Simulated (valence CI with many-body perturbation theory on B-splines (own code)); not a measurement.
**E1 line list for Bh¹⁰¹⁺**

Level of theory: valence CI with perturbative core correlation (CI+MBPT): four valence electrons over a frozen Dirac-Fock core [He], radial functions for each j: 11 s, 11 p, 9 d, 7 f, 5 g, 2 h, 1 i, with the one-electron correlation potential Σ1 (screened to all orders), the two-electron term Σ2, the three-electron term Σ3, Breit, model QED; selected single and double excitations, second order for the rest (own B-spline code, finite nucleus).

No measured spectrum was set against this ion. As an estimate, large intervals hold to a few tenths of a per cent, small ones and those within an open d or f shell to about a per cent. Among the levels kept, up to 280 cm⁻¹ of a level comes from second order outside the variational space, and about a tenth of that is noise between levels of different J, which matters for small intervals.

Lines 101 to 150 of 235 in falling wavelength, among levels below 2627.1 Ry, chosen from the strongest by gf and those to the six lowest levels. Wavelengths and rates use the calculated energies. Electric multipoles are in the length gauge, E1 and E2 with the static RPA response of the core. Weak lines are less certain than strong ones. Lines between different terms over intervals too small for the method are left out, as are lines whose strength nearly cancels. The highest levels of a list are the least certain.

Levels are named by their leading jj configuration (3d3/2^4 stands for four electrons in 3d with j = 3/2), which in mixed levels can hold well under half, so a name can repeat and another be missing. Letters in brackets count levels of one name in rising energy.

| λ vac (nm) | Upper | Lower | A (s⁻¹) | log gf | Branch % |
| --- | --- | --- | --- | --- | --- |
| 0.1525 | (2s 2p3/2^3) J=2 | (2p1/2^2 2p3/2^2) J=2 | 2.85e+12 | -2.30 | 0.5 |
| 0.1517 | (2s 2p3/2^3) J=1 | (2p1/2^2 2p3/2^2) J=0 | 1.88e+12 | -2.71 | 0.1 |
| 0.1508 | (2s^2 2p3/2^2) J=0 | (2s 2p1/2^2 2p3/2) J=1 | 5.91e+12 | -2.70 | 50.7 |
| 0.1500 | (2s^2 2p3/2^2) J=2 | (2s 2p1/2^2 2p3/2) J=2 | 2.93e+12 | -2.31 | 26.0 |
| 0.1499 | (2s^2 2p3/2 3s) J=1 | (2s 2p1/2^2 3s) J=0 | 2.07e+12 | -2.68 | 0.1 |
| 0.1497 | (2s 2p3/2^3) J=1 | (2p1/2^2 2p3/2^2) J=2 | 5.01e+12 | -2.30 | 0.4 |
| 0.1487 | (2s^2 2p3/2 3s) J=2 | (2s 2p1/2^2 3s) J=1 | 3.80e+12 | -2.20 | 0.3 |
| 0.1485 | (2s^2 2p1/2 4p1/2) J=1 | (2s 2p1/2^2 3p1/2) J=0 | 6.03e+11 | -3.22 | 0.1 |
| 0.1485 | (2s^2 2p3/2 3p1/2) J=1 | (2s 2p1/2^2 3p1/2) J=0 | 2.63e+12 | -2.58 | 3.4 |
| 0.1484 | (2s^2 2p3/2 3s) J=1 | (2s 2p1/2^2 3s) J=1 | 1.30e+12 | -2.89 | 0.1 |
| 0.1484 | (2s^2 2p3/2 3p1/2) J=2 | (2s 2p1/2^2 3p1/2) J=1 | 3.99e+12 | -2.18 | 5.8 |
| 0.1483 | (2s^2 2p3/2 3p1/2) J=1 | (2s 2p1/2^2 3p1/2) J=1 | 1.45e+12 | -2.84 | 1.9 |
| 0.1479 | (2s^2 2p1/2 4s) J=1 | (2s 2p1/2^2 3s) J=0 | 6.69e+11 | -3.18 | 0.0 |
| 0.1465 | (2s^2 2p1/2 4s) J=0 | (2s 2p1/2^2 3s) J=1 | 1.67e+12 | -3.27 | 0.1 |
| 0.1439 | (2s^2 2p3/2 3s) J=1 | (2s^2 2p1/2 3p1/2) J=0 | 2.15e+12 | -2.70 | 0.1 |
| 0.1420 | (2s^2 2p1/2 4s) J=1 | (2s^2 2p1/2 3p1/2) J=0 | 3.96e+13 | -1.44 | 2.9 |
| 0.1403 | (2s^2 2p1/2 4s) J=0 | (2s^2 2p1/2 3p1/2) J=1 | 1.19e+14 | -1.46 | 9.7 |
| 0.1403 | (2s^2 2p1/2 4s) J=1 | (2s^2 2p1/2 3p1/2) J=1 | 7.94e+13 | -1.15 | 5.8 |
| 0.1372 | (2s^2 2p1/2 4p1/2) J=1 | (2s^2 2p1/2 3s) J=1 | 3.75e+14 | -0.50 | 50.5 |
| 0.1371 | (2s^2 2p1/2 4p1/2) J=1 | (2s^2 2p1/2 3s) J=0 | 1.85e+14 | -0.81 | 24.9 |
| 0.1371 | (2s^2 2p3/2 3p1/2) J=2 | (2s^2 2p1/2 3s) J=1 | 3.75e+12 | -2.28 | 5.4 |
| 0.1371 | (2s^2 2p3/2 3p1/2) J=1 | (2s^2 2p1/2 3s) J=0 | 2.02e+12 | -2.77 | 2.6 |
| 0.1367 | (2s^2 2p1/2 4p1/2) J=0 | (2s^2 2p1/2 3s) J=1 | 5.54e+14 | -0.81 | 75.3 |
| 0.1357 | (2s^2 2p1/2 3s) J=1 | (2s^2 2p3/2^2) J=2 | 4.77e+09 | -5.40 | 0.0 |
| 0.1345 | (2s 2p1/2 2p3/2^2) J=2 [a] | (2s^2 2p1/2 2p3/2) J=2 | 2.87e+12 | -2.41 | 1.6 |
| 0.1343 | (2s 2p1/2 2p3/2^2) J=2 [a] | (2s^2 2p1/2 2p3/2) J=1 | 1.71e+14 | -0.64 | 95.6 |
| 0.1339 | (2s 2p1/2 2p3/2^2) J=3 | (2s^2 2p1/2 2p3/2) J=2 | 1.67e+14 | -0.50 | 99.4 |
| 0.1330 | (2p1/2^2 2p3/2^2) J=2 | (2s 2p1/2^2 2p3/2) J=1 | 5.07e+14 | -0.17 | 48.8 |
| 0.1327 | (2s 2p3/2^3) J=2 | (2s^2 2p3/2^2) J=2 | 5.21e+14 | -0.16 | 97.8 |
| 0.1326 | (2p1/2 2p3/2^3) J=1 | (2s 2p1/2 2p3/2^2) J=1 [b] | 2.08e+14 | -0.78 | 13.0 |
| 0.1326 | (2p1/2 2p3/2^3) J=1 | (2s 2p1/2 2p3/2^2) J=1 [a] | 7.49e+14 | -0.23 | 46.9 |
| 0.1325 | (2p1/2 2p3/2^3) J=1 | (2s 2p1/2 2p3/2^2) J=2 [b] | 1.45e+14 | -0.94 | 9.1 |
| 0.1325 | (2p1/2 2p3/2^3) J=2 | (2s 2p1/2 2p3/2^2) J=1 [b] | 1.92e+14 | -0.60 | 12.1 |
| 0.1324 | (2p1/2 2p3/2^3) J=2 | (2s 2p1/2 2p3/2^2) J=1 [a] | 1.63e+14 | -0.67 | 10.3 |
| 0.1324 | (2p1/2 2p3/2^3) J=2 | (2s 2p1/2 2p3/2^2) J=2 [b] | 9.59e+14 | 0.10 | 60.7 |
| 0.1321 | (2s 2p3/2^3) J=1 | (2s^2 2p3/2^2) J=0 | 3.43e+14 | -0.57 | 27.0 |
| 0.1321 | (2p1/2 2p3/2^3) J=1 | (2s 2p1/2 2p3/2^2) J=0 | 1.73e+14 | -0.87 | 10.8 |
| 0.1318 | (2s 2p1/2^2 2p3/2) J=1 | (2s^2 2p1/2^2) J=0 | 7.07e+14 | -0.26 | 100.0 |
| 0.1318 | (2s 2p1/2 2p3/2^2) J=0 | (2s^2 2p1/2 2p3/2) J=1 | 5.40e+14 | -0.85 | 99.5 |
| 0.1314 | (2s 2p1/2 2p3/2^2) J=2 [b] | (2s^2 2p1/2 2p3/2) J=2 | 9.77e+14 | 0.10 | 92.0 |
| 0.1314 | (2s 2p1/2 2p3/2^2) J=1 [a] | (2s^2 2p1/2 2p3/2) J=2 | 9.05e+13 | -1.15 | 8.5 |
| 0.1314 | (2p1/2^2 2p3/2^2) J=0 | (2s 2p1/2^2 2p3/2) J=1 | 1.08e+15 | -0.55 | 100.0 |
| 0.1313 | (2s 2p1/2 2p3/2^2) J=1 [b] | (2s^2 2p1/2 2p3/2) J=2 | 5.55e+14 | -0.37 | 96.7 |
| 0.1313 | (2s 2p1/2 2p3/2^2) J=2 [b] | (2s^2 2p1/2 2p3/2) J=1 | 8.31e+13 | -0.97 | 7.8 |
| 0.1313 | (2s 2p1/2 2p3/2^2) J=1 [a] | (2s^2 2p1/2 2p3/2) J=1 | 9.68e+14 | -0.12 | 91.0 |
| 0.1312 | (2s 2p1/2 2p3/2^2) J=1 [b] | (2s^2 2p1/2 2p3/2) J=1 | 1.58e+13 | -1.91 | 2.8 |
| 0.1308 | (2p1/2^2 2p3/2^2) J=2 | (2s 2p1/2^2 2p3/2) J=2 | 5.32e+14 | -0.17 | 51.2 |
| 0.1306 | (2s 2p3/2^3) J=1 | (2s^2 2p3/2^2) J=2 | 9.13e+14 | -0.16 | 71.7 |
| 0.1299 | (2p1/2 2p3/2^3) J=2 | (2s 2p1/2 2p3/2^2) J=3 | 2.61e+14 | -0.48 | 16.5 |
| 0.1296 | (2p1/2 2p3/2^3) J=1 | (2s 2p1/2 2p3/2^2) J=2 [a] | 3.15e+14 | -0.62 | 19.7 |

Time and hardware: the calculation behind this took 2.7 min of wall time on one thread of Arm Neoverse V2. The host was shared with other jobs.
